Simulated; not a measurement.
An input meant for SnH(OMe)3 (C₃H₁₀O₃Sn) (charge 0, singlet; atoms displaced at random, 0.03 Å in each coordinate).

```yaml
crystal:
  periodic: [false, false, false]
  atoms:
    - {symbol: Sn, position_ang: [-0.021250, -0.038715, 3.513917]}
    - {symbol: H, position_ang: [0.045704, -0.054999, 7.179473]}
    - {symbol: O, position_ang: [3.999278, -0.793985, 1.820993]}
    - {symbol: C, position_ang: [4.244084, -2.280127, -0.761709]}
    - {symbol: H, position_ang: [6.677839, -3.416256, -0.851933]}
    - {symbol: H, position_ang: [3.967557, -0.962906, -2.825532]}
    - {symbol: H, position_ang: [2.727648, -4.269526, -0.899061]}
    - {symbol: O, position_ang: [-1.334378, 3.864221, 1.897334]}
    - {symbol: C, position_ang: [-0.034614, 4.995987, -0.881966]}
    - {symbol: H, position_ang: [-0.541597, 7.299627, -0.874951]}
    - {symbol: H, position_ang: [-1.148009, 3.876886, -2.710547]}
    - {symbol: H, position_ang: [2.310916, 4.596345, -0.962292]}
    - {symbol: O, position_ang: [-2.737264, -3.152379, 1.825378]}
    - {symbol: C, position_ang: [-4.181654, -2.629417, -0.801030]}
    - {symbol: H, position_ang: [-6.087063, -4.076464, -0.923740]}
    - {symbol: H, position_ang: [-2.774584, -2.924515, -2.827163]}
    - {symbol: H, position_ang: [-5.235854, -0.292853, -0.928110]}
basis:
  gaussian: {orbitals: def2-mTZVPP}
hamiltonian: {xc: {name: B3LYP}, pseudopotentials: {relativity: scalar}}
scf: {omitted_lower_state_checks: [starts]}
output: {forces: true}
```

```sh
$ dft run in.yaml --threads 4 --pin off --events-out ev --progress --plain --max-ram 4787MiB
```

It prints (some lines left out):

```
Functional definition: B3LYP
  name "B3LYP"
  cite "Stephens, Devlin, Chabalowski & Frisch, J. Phys. Chem. 98, 11623 (1994) doi:10.1021/j100096a001"
  cite "Becke, Phys. Rev. A 38, 3098 (1988) doi:10.1103/PhysRevA.38.3098"
  cite "Lee, Yang & Parr, Phys. Rev. B 37, 785 (1988) doi:10.1103/PhysRevB.37.785"
  cite "Vosko, Wilk & Nusair, Can. J. Phys. 58, 1200 (1980) doi:10.1139/p80-159"
  parameter a0 = 0.2
  parameter ax = 0.72
  parameter ac = 0.81
  exchange = (1 - a0 - ax)*slater_x + ax*b88_x + a0*exact_x
  correlation = (1 - ac)*vwn_rpa_c + ac*lyp_c
these checks for a lower state are left out or cut short: starts
2075 factors; integrals over basis functions are off by at most 4.6e-4 eV
mean field evaluation 1: about -15093.9422 eV, gradient 1.6e2 eV
mean field evaluation 2: about -13949.9665 eV, gradient 1.9e2 eV
mean field evaluation 4: about -14700.6520 eV, gradient 3.2e2 eV
mean field evaluation 8: about -15182.5516 eV, gradient 1.3e1 eV
mean field evaluation 16: about -15184.4642 eV, gradient 4.3e-1 eV
mean field evaluation 32: about -15184.5788 eV, gradient 1.7e-1 eV
mean field -15184.57916645 eV, -558.0229918895 hartree, gradient 1.6e-8 eV, S^2 0.000000; 0 other end points of the search recorded, 0 dependent functions left out
the calculation of the forces begins
reference -15184.57980327 eV, -558.0230152925 hartree; 37, 37 occupied and 178, 178 virtual orbitals, 2075 factors
Total energy: -15184.57980327 eV, -558.0230152925 hartree
Relativity: scalar
Atom 0 at    -0.021250    -0.038715     3.513917 Å, force     0.062223    -0.030312     0.746515 eV/Å
Atom 1 at     0.045704    -0.054999     7.179473 Å, force    -0.022958     0.008871    -1.241581 eV/Å
Atom 2 at     3.999278    -0.793985     1.820993 Å, force    -0.293215    -0.398348    -0.679254 eV/Å
Atom 3 at     4.244084    -2.280127    -0.761709 Å, force     0.042304    -0.727593    -1.032515 eV/Å
Atom 4 at     6.677839    -3.416256    -0.851933 Å, force    -1.377696     0.693795     0.082445 eV/Å
Atom 5 at     3.967557    -0.962906    -2.825532 Å, force     0.192639    -1.001293     1.670218 eV/Å
Atom 6 at     2.727648    -4.269526    -0.899061 Å, force     1.065094     1.515644     0.136642 eV/Å
Atom 7 at    -1.334378     3.864221     1.897334 Å, force     0.299596    -0.131974    -0.274723 eV/Å
Atom 8 at    -0.034614     4.995987    -0.881966 Å, force     0.454235     0.674471    -1.159058 eV/Å
Atom 9 at    -0.541597     7.299627    -0.874951 Å, force     0.496028    -2.168680    -0.015663 eV/Å
Atom 10 at    -1.148009     3.876886    -2.710547 Å, force     0.924318     0.937384     1.524648 eV/Å
Atom 11 at     2.310916     4.596345    -0.962292 Å, force    -2.074025     0.369282     0.079053 eV/Å
Atom 12 at    -2.737264    -3.152379     1.825378 Å, force    -0.185033     0.400795    -0.590805 eV/Å
Atom 13 at    -4.181654    -2.629417    -0.801030 Å, force    -1.040424    -0.124862    -1.064262 eV/Å
Atom 14 at    -6.087063    -4.076464    -0.923740 Å, force     1.788633     1.286421     0.119593 eV/Å
Atom 15 at    -2.774584    -2.924515    -2.827163 Å, force    -1.045602     0.180693     1.563884 eV/Å
Atom 16 at    -5.235854    -0.292853    -0.928110 Å, force     0.713885    -1.484293     0.134865 eV/Å
Dipole moment:    -0.022174     0.137196    -0.032829 e Å
Checks for a lower state left out: starts
```

Question: Something in this input is off. What?

Answer: The geometry is stretched to more than twice its size. The run converged. The result belongs to that input, not to the species as meant.

Cost: the calculation behind this (17 atoms in its input) took 48 s of wall time on 4 threads of Intel Xeon at 2.7 GHz. The host was shared with other jobs. The program was a development build.
